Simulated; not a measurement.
Reactions of AlBClH3OS, SMILES `SB[O][AlH][Cl]`.

Calculated with an electronic-structure code (gas phase, PBE0-D4/def2-TZVP geometries, no zero-point term in ΔE). CBS: MP2 limit from def2 TZ/QZ plus the TZ coupled-cluster correction, frozen cores. This one scheme is used for every species. DFT in def2-TZVPP. Each species was taken in one conformer, which may not be the lowest. Close contacts that the SMILES don't draw, and that count in the energies: Al···Cl 2.46 Å in `Cl[CH2][AlH][Cl]`; O···B 1.68 Å in `BCO`.

```csv
reaction,CCSD(T)/CBS(def2) (eV)
`SB[O][AlH][Cl]` + H–F → `FBS` + `[OH][AlH][Cl]`,-0.02
`SB[O][AlH][Cl]` + H₂O → `[OH][AlH][Cl]` + `OBS`,0.06
`SB[O][AlH][Cl]` + `CCl` → `Cl[CH2][AlH][Cl]` + `OBS`,?
`SB[O][AlH][Cl]` + `[SiH3]P` → `P[SiH2][AlH][Cl]` + `OBS`,1.41
`SB[O][AlH][Cl]` + propane → `CC(C)BS` + `[OH][AlH][Cl]`,1.28
`SB[O][AlH][Cl]` + `BCO` → `BC[O][AlH][Cl]` + `OBS`,0.07
`SB[O][AlH][Cl]` + `CB(O)O` → `OB(O)BS` + `C[O][AlH][Cl]`,2.41
`SB[O][AlH][Cl]` + silanol → `[SiH3]OBS` + `[OH][AlH][Cl]`,0.03
`SB[O][AlH][Cl]` + `BCC(C)C` → `CC(C)BS` + `BC[O][AlH][Cl]`,?
`SB[O][AlH][Cl]` + `CC[SiH2]O` → `O[SiH2]CBS` + `C[O][AlH][Cl]`,?
```

**Question.** Fill in the missing values. (Estimate.)

**Answer.** The program gave: `SB[O][AlH][Cl]` + `CCl` → `Cl[CH2][AlH][Cl]` + `OBS`: +1.45 eV; `SB[O][AlH][Cl]` + `BCC(C)C` → `CC(C)BS` + `BC[O][AlH][Cl]`: +1.96 eV; `SB[O][AlH][Cl]` + `CC[SiH2]O` → `O[SiH2]CBS` + `C[O][AlH][Cl]`: +1.58 eV.

Largest T1 diagnostic: 0.015, for `OB(O)BS`.

Wall-clock times of runs on species here (2 to 16 atoms): PBE0-D4/def2-TZVPP single point (22 runs), 0.15 to 8.5 s each; PBE0-D4/def2-TZVP vibrational analysis (20 runs), 0.8 s to 4.3 min each. They ran on 2 to 4 threads of various AMD EPYC, Arm Neoverse and Intel Xeon processors (where recorded). Some hosts were shared, so the times are rough. The program was a development build.
